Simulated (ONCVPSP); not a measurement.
## Pseudopotential generation for protactinium: ONCV, PBE, scalar-relativistic.

ONCVPSP 4.0.1 was run on this input:

```
# ATOM AND REFERENCE CONFIGURATION
# atsym  z   nc   nv     iexc    psfile
  Pa 91.00   13    5        4      upf
#
#   n    l    f
    1    0    2.00
    2    0    2.00
    2    1    6.00
    3    0    2.00
    3    1    6.00
    3    2   10.00
    4    0    2.00
    4    1    6.00
    4    2   10.00
    4    3   14.00
    5    0    2.00
    5    1    6.00
    5    2   10.00
    5    3    1.50
    6    0    2.00
    6    1    6.00
    6    2    1.50
    7    0    2.00
#
# PSEUDOPOTENTIAL AND OPTIMIZATION
# lmax
    3
#
#   l,   rc,      ep,       ncon, nbas, qcut
    0    2.45    0.00    5    8    4.30
    1    3.20    0.00    3    6    4.40
    2    3.85    0.00    3    7    3.80
    3    2.00    0.00    3    8    9.60
#
# LOCAL POTENTIAL
# lloc, lpopt,  rc(5),   dvloc0
    4    5    1.75    1.00
#
# VANDERBILT-KLEINMAN-BYLANDER PROJECTORs
# l, nproj, debl
    0    3    0.70
    1    3    0.60
    2    1    1.80
    3    2    1.60
#
# MODEL CORE CHARGE
# icmod, fcfact, rcfact
    0    0.00    0.00
#
# LOG DERIVATIVE ANALYSIS
# epsh1, epsh2, depsh
   -3.00    5.00    0.02
#
# OUTPUT GRID
# rlmax, drl
    6.00    0.01
#
# TEST CONFIGURATIONS
# ncnf
    4
# nvcnf
#   n    l    f
    5
    5    3    2.00
    6    0    2.00
    6    1    6.00
    6    2    1.00
    7    0    2.00
#
    5
    5    3    2.00
    6    0    2.00
    6    1    6.00
    6    2    1.00
    7    0    1.00
#
    5
    5    3    2.00
    6    0    2.00
    6    1    6.00
    6    2    1.00
    7    0    0.00
#
    6
    5    3    2.00
    6    0    2.00
    6    1    6.00
    6    2    0.00
    7    0    2.00
    7    1    1.00
#
```

Command:

```bash
oncvpsp.x < Pa.dat > Pa.out
```

Output (shortened: citation, most of the input echo, consistency checks and plot data are left out):

```
ONCVPSP  (Optimized Norm-Conservinng Vanderbilt PSeudopotential)
scalar-relativistic version 4.0.1

#   n    l    f        energy (Ha)
    1    0    2.00    -4.1547572E+03
    2    0    2.00    -7.7363035E+02
    2    1    6.00    -6.4468331E+02
    3    0    2.00    -1.9462843E+02
    3    1    6.00    -1.5875100E+02
    3    2   10.00    -1.2720841E+02
    4    0    2.00    -4.9280496E+01
    4    1    6.00    -3.7562024E+01
    4    2   10.00    -2.5622272E+01
    4    3   14.00    -1.2902094E+01
    5    0    2.00    -1.0907660E+01
    5    1    6.00    -7.3142333E+00
    5    2   10.00    -3.4947404E+00
    5    3    1.50    -1.3559616E-01
    6    0    2.00    -1.7264789E+00
    6    1    6.00    -8.5912032E-01
    6    2    1.50    -1.0051490E-01
    7    0    2.00    -1.5951295E-01

Reference configufation results
  iterations    24
  all-electron total energy (Ha)   -2.72059028D+04

Begin loop to  construct optimized pseudo wave functions
and semi-local pseudopoentials for all angular momenta

   Wellstate for l =  0  n =  8
     eigenvalue =   0.5405
     asymptotic potential =   1.0405
     half-point radius =  5.7413

Calculating optimized projector #   1

 for l=   0

    Fraction of norm inside rc  0.962567
    Optimizing pswf for qcut=   4.29 a_B^-1,  ecut=   9.22 Ha
    Residual kinetic energy error=  8.32D-04 Ha

    Energy error per electron        Cutoff
         Ha          eV             Ha
         0.01000     0.27211        6.65
         0.00100     0.02721        9.34
         0.00010     0.00272       24.84
         0.00001     0.00027       29.48

Calculating optimized projector #   2

 for l=   0

    Fraction of norm inside rc  0.088123
    Optimizing pswf for qcut=   4.29 a_B^-1,  ecut=   9.22 Ha
    Residual kinetic energy error=  4.56D-04 Ha

    Energy error per electron        Cutoff
         Ha          eV             Ha
         0.01000     0.27211        5.39
         0.00100     0.02721        8.41
         0.00010     0.00272       15.90
         0.00001     0.00027       30.51

Calculating optimized projector #   3

 for l=   0

    Fraction of norm inside rc  0.131952
    Optimizing pswf for qcut=   4.29 a_B^-1,  ecut=   9.22 Ha
    Residual kinetic energy error=  1.16D-03 Ha

    Energy error per electron        Cutoff
         Ha          eV             Ha
         0.01000     0.27211        6.69
         0.00100     0.02721        9.40
         0.00010     0.00272       17.35
         0.00001     0.00027       30.67

WARNING wellstate: negative energy specified for n= 7 l=  1
WARNING scattering state with energy  0.25000000
WARNING will be used for the first projector

   Wellstate for l =  1  n =  8
     eigenvalue =   0.2500
     asymptotic potential =   0.7500
     half-point radius = 10.2758

   Wellstate for l =  1  n =  8
     eigenvalue =   0.8500
     asymptotic potential =   1.3500
     half-point radius =  5.4942

Calculating optimized projector #   1

 for l=   1

    Fraction of norm inside rc  0.970554
    Optimizing pswf for qcut=   4.40 a_B^-1,  ecut=   9.68 Ha
    Residual kinetic energy error=  5.94D-08 Ha

    Energy error per electron        Cutoff
         Ha          eV             Ha
         0.01000     0.27211        3.63
         0.00100     0.02721        4.87
         0.00010     0.00272        5.94
         0.00001     0.00027        6.74

Calculating optimized projector #   2

 for l=   1

    Fraction of norm inside rc  0.109814
    Optimizing pswf for qcut=   4.40 a_B^-1,  ecut=   9.68 Ha
    Residual kinetic energy error=  1.50D-07 Ha

    Energy error per electron        Cutoff
         Ha          eV             Ha
         0.01000     0.27211        2.83
         0.00100     0.02721        4.03
         0.00010     0.00272        4.99
         0.00001     0.00027        5.80

Calculating optimized projector #   3

 for l=   1

    Fraction of norm inside rc  0.288671
    Optimizing pswf for qcut=   4.40 a_B^-1,  ecut=   9.68 Ha
    Residual kinetic energy error=  3.95D-06 Ha

    Energy error per electron        Cutoff
         Ha          eV             Ha
         0.01000     0.27211        3.56
         0.00100     0.02721        4.78
         0.00010     0.00272        6.06
         0.00001     0.00027        9.06

Calculating optimized projector #   1

 for l=   2

    Fraction of norm inside rc  0.744679
    Optimizing pswf for qcut=   3.80 a_B^-1,  ecut=   7.21 Ha
    Residual kinetic energy error=  1.14D-07 Ha

    Energy error per electron        Cutoff
         Ha          eV             Ha
         0.01000     0.27211        3.15
         0.00100     0.02721        4.31
         0.00010     0.00272        5.19
         0.00001     0.00027        6.03

   Wellstate for l =  3  n =  7
     eigenvalue =   1.4644
     asymptotic potential =   1.9644
     half-point radius =  4.8006

Calculating optimized projector #   1

 for l=   3

    Fraction of norm inside rc  0.789528
    Optimizing pswf for qcut=   9.61 a_B^-1,  ecut=  46.16 Ha
    Residual kinetic energy error=  4.13D-08 Ha

    Energy error per electron        Cutoff
         Ha          eV             Ha
         0.01000     0.27211       26.51
         0.00100     0.02721       31.88
         0.00010     0.00272       36.19
         0.00001     0.00027       39.52

Calculating optimized projector #   2

 for l=   3

    Fraction of norm inside rc  0.104444
    Optimizing pswf for qcut=   9.61 a_B^-1,  ecut=  46.16 Ha
    Residual kinetic energy error=  8.96D-08 Ha

    Energy error per electron        Cutoff
         Ha          eV             Ha
         0.01000     0.27211       25.73
         0.00100     0.02721       31.88
         0.00010     0.00272       36.62
         0.00001     0.00027       40.43

Construct Vanderbilt / Kleinmman-Bylander projectors

B matrix Hermiticity error, ll=   0
   1   2    1.4975E-04
   1   3   -2.4661E-04
   2   3    2.9176E-05

  Orthonormal projector coefficients  3.1838E+01  5.2378E+00  9.3499E-01

B matrix Hermiticity error, ll=   1
   1   2   -6.7014E-05
   1   3   -1.6275E-04
   2   3   -2.4036E-05

  Orthonormal projector coefficients  4.2379E+00  9.1577E-01  9.3880E-02

B matrix Hermiticity error, ll=   3
   1   2   -2.0393E-04

  Orthonormal projector coefficients -5.7688E+00 -1.5756E+00

Pseudoatom total energy  -43.399842

Diagnostic tests using Vanderbilt-Kleinman-Bylander pseudopotentials
  1 or more projectors used as specified by nproj input data

   l    rcore       rmatch      e in        delta e   norm test  slope test

   0   2.4577442   2.5323666  -1.7264789   0.0000010   1.0001451   1.0001376
   0   2.4577442   2.5323666  -0.1595129   0.0000013   1.0000264   1.0000218
   0   2.4577442   2.5323666   0.5404871   0.0000100   1.0001714   1.0001714

   1   3.2169611   3.3146350  -0.8591203  -0.0000001   1.0000962   1.0000930
   1   3.2169611   3.3146350   0.2500000   0.0000120   1.0000958   1.0000958
   1   3.2169611   3.3146350   0.8500000   0.0000105   1.0001249   1.0001249

   2   3.8724268   3.9900020  -0.1005149  -0.0000022   0.9999981   0.9999843

   3   2.0054200   2.0663089  -0.1355962  -0.0000029   1.0001342   1.0001256
   3   2.0054200   2.0663089   1.4644038   0.0000202   1.0002592   1.0002592

 Testing for bound ghosts
   n   l    E NL Schr. Eq   E Basis Diag.   E Cutoff

   1   0       -1.726478       -1.726477     58.18
   2   0       -0.159512       -0.146225     58.18

   2   1       -0.859120       -0.859118     21.76

   3   2       -0.100517       -0.100393     12.30

   4   3       -0.135599       -0.134689     96.73

 Testing for highly-localized positive-energy ghosts
       l    <radius>/rc     E Basis Diag.   E Cutoff

       0        0.155139        7.036098     58.18  WARNING - GHOST(+)

       0        0.487007       44.978951     58.18  WARNING - GHOST(+)

Test configuration 0

   n   l     f        eae           eps        diff
   1   0  2.0000-4154.75716535
   2   0  2.0000 -773.63035451
   2   1  6.0000 -644.68331474
   3   0  2.0000 -194.62843033
   3   1  6.0000 -158.75099650
   3   2 10.0000 -127.20841388
   4   0  2.0000  -49.28049550
   4   1  6.0000  -37.56202377
   4   2 10.0000  -25.62227219
   4   3 14.0000  -12.90209398
   5   0  2.0000  -10.90765992
   5   1  6.0000   -7.31423329
   5   2 10.0000   -3.49474042
   5   3  1.5000   -0.13559616   -0.13559908   -2.91D-06
   6   0  2.0000   -1.72647890   -1.72647787    1.02D-06
   6   1  6.0000   -0.85912032   -0.85912042   -9.86D-08
   6   2  1.5000   -0.10051490   -0.10051714   -2.24D-06
   7   0  2.0000   -0.15951295   -0.15951165    1.30D-06

    Total energies and differences
      AE_ref= -2.72059028D+04  AE_tst= -2.72059028D+04  dif=  0.00D+00
      PS_ref= -4.33998424D+01  PS_tst= -4.33998424D+01  dif=  2.27D-13
      PSP excitation error= -2.27D-13

Test configuration 1

   n   l     f        eae           eps        diff
   1   0  2.0000-4154.68530992
   2   0  2.0000 -773.55449101
   2   1  6.0000 -644.60780147
   3   0  2.0000 -194.54688727
   3   1  6.0000 -158.66947650
   3   2 10.0000 -127.12722405
   4   0  2.0000  -49.19985823
   4   1  6.0000  -37.48158467
   4   2 10.0000  -25.54185322
   4   3 14.0000  -12.82108057
   5   0  2.0000  -10.82828321
   5   1  6.0000   -7.23668636
   5   2 10.0000   -3.42168886
   5   3  2.0000   -0.08632579   -0.08835240   -2.03D-03
   6   0  2.0000   -1.67849623   -1.67696560    1.53D-03
   6   1  6.0000   -0.82314797   -0.82108500    2.06D-03
   6   2  1.0000   -0.08694001   -0.08738275   -4.43D-04
   7   0  2.0000   -0.15294154   -0.15270636    2.35D-04

    Total energies and differences
      AE_ref= -2.72059028D+04  AE_tst= -2.72059121D+04  dif= -9.32D-03
      PS_ref= -4.33998424D+01  PS_tst= -4.34087365D+01  dif= -8.89D-03
      PSP excitation error= -4.31D-04

Test configuration 2

   n   l     f        eae           eps        diff
   1   0  2.0000-4154.90484182
   2   0  2.0000 -773.77307623
   2   1  6.0000 -644.82640850
   3   0  2.0000 -194.76509858
   3   1  6.0000 -158.88768961
   3   2 10.0000 -127.34542134
   4   0  2.0000  -49.41815197
   4   1  6.0000  -37.69987797
   4   2 10.0000  -25.76012630
   4   3 14.0000  -13.03931303
   5   0  2.0000  -11.04646966
   5   1  6.0000   -7.45489924
   5   2 10.0000   -3.63992666
   5   3  2.0000   -0.30351934   -0.30605298   -2.53D-03
   6   0  2.0000   -1.89764800   -1.89650883    1.14D-03
   6   1  6.0000   -1.04214808   -1.04008667    2.06D-03
   6   2  1.0000   -0.28714305   -0.28757808   -4.35D-04
   7   0  1.0000   -0.33524932   -0.33498062    2.69D-04

    Total energies and differences
      AE_ref= -2.72059028D+04  AE_tst= -2.72056700D+04  dif=  2.33D-01
      PS_ref= -4.33998424D+01  PS_tst= -4.31667236D+01  dif=  2.33D-01
      PSP excitation error= -3.15D-04

Test configuration 3

   n   l     f        eae           eps        diff
   1   0  2.0000-4155.16060262
   2   0  2.0000 -774.02761036
   2   1  6.0000 -645.08096444
   3   0  2.0000 -195.01908054
   3   1  6.0000 -159.14167013
   3   2 10.0000 -127.59939485
   4   0  2.0000  -49.67216155
   4   1  6.0000  -37.95387320
   4   2 10.0000  -26.01408743
   4   3 14.0000  -13.29321723
   5   0  2.0000  -11.30010344
   5   1  6.0000   -7.70848227
   5   2 10.0000   -3.89339336
   5   3  2.0000   -0.55399868   -0.55700682   -3.01D-03
   6   0  2.0000   -2.15114601   -2.15034464    8.01D-04
   6   1  6.0000   -1.29344653   -1.29129411    2.15D-03
   6   2  1.0000   -0.51443198   -0.51463361   -2.02D-04

    Total energies and differences
      AE_ref= -2.72059028D+04  AE_tst= -2.72052355D+04  dif=  6.67D-01
      PS_ref= -4.33998424D+01  PS_tst= -4.27322629D+01  dif=  6.68D-01
      PSP excitation error= -2.15D-04

Test configuration 4

   n   l     f        eae           eps        diff
   1   0  2.0000-4154.77199386
   2   0  2.0000 -773.64261724
   2   1  6.0000 -644.69591412
   3   0  2.0000 -194.63410253
   3   1  6.0000 -158.75667603
   3   2 10.0000 -127.21462634
   4   0  2.0000  -49.28693995
   4   1  6.0000  -37.56867950
   4   2 10.0000  -25.62898160
   4   3 14.0000  -12.90811577
   5   0  2.0000  -10.91524040
   5   1  6.0000   -7.32378516
   5   2 10.0000   -3.50948171
   5   3  2.0000   -0.17097082   -0.17224741   -1.28D-03
   6   0  2.0000   -1.76783746   -1.76475755    3.08D-03
   6   1  6.0000   -0.90757242   -0.90505887    2.51D-03
   7   0  2.0000   -0.19735836   -0.19719305    1.65D-04
   7   1  1.0000   -0.07195193   -0.07191356    3.84D-05

    Total energies and differences
      AE_ref= -2.72059028D+04  AE_tst= -2.72058534D+04  dif=  4.94D-02
      PS_ref= -4.33998424D+01  PS_tst= -4.33492531D+01  dif=  5.06D-02
      PSP excitation error= -1.14D-03
```

The run took about 7.6 s on one core of a shared server CPU.
